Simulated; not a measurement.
`CB(C)S` + `[OH][Al]([OH])[O][SiH3]` → `C[O][Al]([OH])[O][SiH3]` + `CBS`  (substitution at a C–B bond)

Computed with an electronic-structure code on PBE0-D4/def2-TZVP structures; ΔE is electronic, products minus reactants. CCSD(T)/CBS adds triple-zeta CCSD(T) − MP2 to the extrapolated MP2 energy (def2 sets, frozen cores). This one scheme is used for every species. Functionals use def2-TZVPP. B3LYP here is the variant with VWN-RPA as its local correlation; programs differ in this. One conformer a species, not always the lowest.

`CB(C)S`:

Cartesian coordinates in Å:
```
C -0.172 -0.373 -1.272
B 0.289 -0.034 0.187
C -0.678 0.664 1.206
S 1.930 -0.440 0.792
H -0.775 0.436 -1.697
H -0.837 -1.246 -1.226
H 0.633 -0.613 -1.968
H -0.310 0.719 2.232
H -0.869 1.689 0.865
H -1.655 0.168 1.213
H 2.444 -0.971 -0.330
```

`[OH][Al]([OH])[O][SiH3]`:

Z-matrix (Å, degrees):
```
Si
O 1 1.624
H 1 1.487 2 110.4
H 1 1.487 2 109.5 3 -119.6
H 1 1.487 2 110.7 3 120.6
Al 2 1.675 1 162.6 3 -69.6
O 6 1.688 2 121.6 1 179.7
O 6 1.685 2 118.9 1 -0.3
H 7 0.955 6 123.0 2 0.0
H 8 0.956 6 122.0 2 -179.9
```

`C[O][Al]([OH])[O][SiH3]`:

```xyz
13

C     1.847    1.579    0.635
O     1.846    0.269    0.142
Al    0.640   -0.813   -0.293
O     1.045   -2.347   -0.862
O    -0.976   -0.391   -0.169
Si   -2.598   -0.381   -0.200
H     2.354    1.614    1.604
H     2.389    2.237   -0.052
H     0.835    1.980    0.764
H     1.953   -2.631   -0.946
H    -3.097    0.951    0.235
H    -3.096   -0.650   -1.576
H    -3.143   -1.417    0.718
```

`CBS`:

```xyz
8

C     0.537   -0.900   -0.339
B    -0.107    0.492   -0.063
S    -1.211    0.696    1.321
H     1.629   -0.806   -0.337
H     0.278   -1.229   -1.352
H     0.257   -1.688    0.362
H     0.118    1.439   -0.757
H    -1.501    1.998    1.165
```

```csv
level,ΔE (kJ/mol),difference from CCSD(T)/CBS
r2SCAN-D4,107.0,-1.6
PBE0-D4,106.0,-2.6
B3LYP-D4,98.9,-9.7
ωB97X-V,100.3,-8.3
ωB97M-V,105.6,-3.0
PBE,103.2,-5.4
PBE0,104.6,-4.0
B3LYP,96.1,-12.5
HF/def2-TZVPP,88.0,-20.6
MP2/def2-TZVPP,112.8,4.2
SCS-MP2/def2-TZVPP,103.7,-4.9
CCSD/def2-TZVPP,103.6,-5.0
CCSD(T)/def2-TZVPP,105.1,-3.5
HF/CBS(def2),87.5,-21.1
MP2/CBS(def2),116.3,7.7
CCSD/CBS(def2),107.1,-1.5
CCSD(T)/CBS,108.6,0
```

Largest T1 diagnostic among the species: 0.013.

In def2-TZVPP, CCSD(T) changes the Hartree–Fock value by +17.1 kJ/mol (the triples alone add +1.6 kJ/mol) and MP2 changes it by +24.8 kJ/mol.

CCSD(T)/CBS has its own doubt, a few kJ/mol and more with outer-core shells, so smaller differences from it don't rank the levels.

Wall times of runs on species here (8 to 13 atoms): PBE0-D4/def2-TZVPP single point (4 runs), 2.2 to 4.4 s each on 2 threads, plus one NVIDIA H100 GPU for one of the runs; B97M-V/def2-TZVPP single point (3 runs), 4.2 to 12 s each on 2 threads, plus one NVIDIA H100 GPU for one of the runs; wB97M-V/def2-TZVPP single point (4 runs), 6.5 to 16 s each on 2 threads, plus one NVIDIA H100 GPU for one of the runs; PBE0-D4/def2-TZVP vibrational analysis (3 runs), 62 s to 2.7 min each on 2 threads, plus one NVIDIA H100 GPU for one of the runs. The processor was AMD EPYC 7R13 (where recorded). Some hosts and some GPUs were shared, and the program was a development build.
